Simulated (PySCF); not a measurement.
**How methods differ on the ionisation energy of Rn⁶¹⁺**

Rn⁶¹⁺ [Ar] 3d7 [3d3/2^4 3d5/2^3, M_J = 9/2] → Rn⁶²⁺ [Ar] 3d6 [3d3/2^4 3d5/2^2, M_J = 4], as a difference of total energies. Computed with PySCF 2.14 in an uncontracted even-tempered set (15 s from 19 bohr⁻², ratio 2.8; 13 p from 25 bohr⁻², ratio 2.8; 8 d from 25 bohr⁻², ratio 2.8; 3 f from 87 bohr⁻², ratio 3), with the two-component X2C-1e Hamiltonian. Correlated levels: [Ne] frozen; the 72 highest virtual spinors dropped. "Screened" scales the spin-orbit matrix elements by Boettger's factors to mimic the two-electron term; Breit and QED terms are absent.

| method | ionisation energy (eV) |
| --- | --- |
| GHF (spin-free) | 6694.1 |
| GMP2 (spin-free) | 6695.0 |
| GHF (screened spin-orbit) | 6648.5 |
| GMP2 (screened spin-orbit) | 6648.7 |

Breit and QED terms and the two-electron picture change are absent.

The spin-free rows relax to the high-spin LS determinant and lack the spin-orbit shift.

The labels give the starting determinants; with spin-orbit coupling the two ends relaxed to ⟨J²⟩ = 24.75, ⟨L²⟩ = 16.46, ⟨S²⟩ = 2.49 and ⟨J²⟩ = 20.00, ⟨L²⟩ = 13.63, ⟨S²⟩ = 2.75.

For comparison: 6646 ± 12 eV (theoretical estimate listed by NIST; NIST Atomic Spectra Database, ionization energies).
